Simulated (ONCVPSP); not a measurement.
## How hard is this neptunium ONCV potential?

- Element: Np (Z = 93)
- Generator: ONCVPSP 4.0.1
- Type: optimised norm-conserving Vanderbilt (ONCV)
- Functional: LDA (Perdew-Wang 92)
- Relativity: scalar-relativistic
- Frozen core: [Xe] 4f14 5d10
- Valence charge: 15
- Reference configuration: 5f4 6s2 6p6 6d1 7s1.5 7p0.5
- Partial waves: 6s+7s: rc 2.30 bohr, ncon 4, nbas 7, qcut 4.4 1/bohr, 2 projectors; 6p+7p: rc 3.50 bohr, ncon 4, nbas 7, qcut 3.3 1/bohr, 2 projectors; 6d: rc 2.85 bohr, ncon 4, nbas 8, qcut 3.3 1/bohr, 2 projectors, debl 3.9 Ha; 5f: rc 1.10 bohr, ncon 4, nbas 8, qcut 11.2 1/bohr, local
- Local potential: the f channel
- Core correction: Teter function fitted to the true core (icmod 2), fcfact 0.5

Problem. For each optimised wave give the share of its norm inside rc, the residual kinetic energy above qcut (Ha) and the cutoffs (Ha) for errors of 10, 1, 0.1 and 0.01 mHa per electron.

Solution.

```json
{"wave": "6s", "norm inside rc": "0.957", "residual KE": "1.9e-04", "10 mHa": "5.8", "1 mHa": "8.3", "0.1 mHa": "13.6", "0.01 mHa": "24.5"}
{"wave": "7s", "norm inside rc": "0.079", "residual KE": "2.2e-04", "10 mHa": "4.6", "1 mHa": "8.2", "0.1 mHa": "12.6", "0.01 mHa": "28.2"}
{"wave": "6p", "norm inside rc": "0.988", "residual KE": "6.7e-05", "10 mHa": "3.5", "1 mHa": "4.5", "0.1 mHa": "5.7", "0.01 mHa": "10.8"}
{"wave": "7p", "norm inside rc": "0.104", "residual KE": "1.8e-05", "10 mHa": "2.5", "1 mHa": "3.8", "0.1 mHa": "4.9", "0.01 mHa": "5.9"}
{"wave": "6d", "norm inside rc": "0.492", "residual KE": "2.7e-04", "10 mHa": "3.4", "1 mHa": "4.8", "0.1 mHa": "6.4", "0.01 mHa": "22.6"}
{"wave": "d projector 2", "norm inside rc": "0.140", "residual KE": "1.3e-01", "10 mHa": "6.7", "1 mHa": "9.1", "0.1 mHa": "19.7", "0.01 mHa": "32.3"}
{"wave": "5f", "norm inside rc": "0.381", "residual KE": "6.0e-04", "10 mHa": "48.6", "1 mHa": "59.8", "0.1 mHa": "162.7", "0.01 mHa": "224.2"}
```

The occupied waves need 60 Ha and 163 Ha for 1 and 0.1 mHa. Note: ghosts flagged at negative energy: s at -179.5 eV, p at -8.1 eV; GHOST(+) flagged for d at 77.2 eV. A true bound ghost makes a file unfit for plane-wave use.

The ONCVPSP run behind this took 8.6 s of wall time on one thread (processor not recorded).
